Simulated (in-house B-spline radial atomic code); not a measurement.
## The polonium ion Po²⁺: [Xe] 4f14 5d10 6s2 6p1 6g1 (an excited or competing configuration)

Method: Dirac-Hartree-Fock, average of configuration, Fermi nucleus of rms radius 5.5628 fm. Calculated with an all-electron radial atomic-structure program (B-spline basis).

Z_r = [3n² - l(l+1)]/(2<r>); Z_e = n√(-2ε); the last column is Slater's effective charge. Values are occupation-weighted means over j. An effective charge above Z reflects the relativistic contraction of the inner shells.

```csv
shell,electrons,ε (eV),<r> (bohr),Z_r,Z_e,Slater
1s,2,-93764,0.01554,96.53,83.02,83.70
2s,2,-17099,0.06465,92.81,70.90,79.85
2p,6,-14767,0.05907,84.64,65.89,79.85
3s,2,-4244.4,0.1679,80.42,52.99,72.75
3p,6,-3560.2,0.1697,73.66,48.53,72.75
3d,10,-2800.9,0.1552,67.64,43.04,62.85
4s,2,-1048.5,0.3697,64.91,35.11,56.25
4p,6,-817.79,0.3927,58.56,31.01,56.25
4d,10,-532.68,0.4132,50.82,25.03,44.85
4f,14,-227.72,0.428,42.06,16.36,33.45
5s,2,-223.95,0.8179,45.85,20.29,26.35
5p,6,-154.93,0.9232,39.54,16.87,26.35
5d,10,-69.253,1.157,29.81,11.28,12.85
6s,2,-45.081,1.965,27.48,10.92,8.00
6p,1,-32.262,2.383,22.24,9.24,8.00
6g,1,-3.4083,14.61,3.01,3.00,-
```

The least bound orbital is 6g7/2 at -3.408 eV, and it is also the most diffuse (<r> = 14.61 bohr).

Spin-orbit splittings of the orbital energies (j = l + 1/2 above j = l - 1/2 when positive): 2p 2460 eV, 3p 559.4 eV, 3d 117.1 eV, 4p 140.6 eV, 4d 26.51 eV, 4f 6.163 eV, 5p 27.89 eV, 5d 3.669 eV, 6p 3.534 eV, 6g -0.00022 eV.

For the 1s electron the small component carries 10.3 % of the norm, the zero-frequency Breit interaction raises the level by 372.8 eV, self-energy by 244.5 eV, and vacuum polarisation lowers it by 53.78 eV.

The calculation behind this took 1.9 s (wall time) on one thread (processor not recorded).
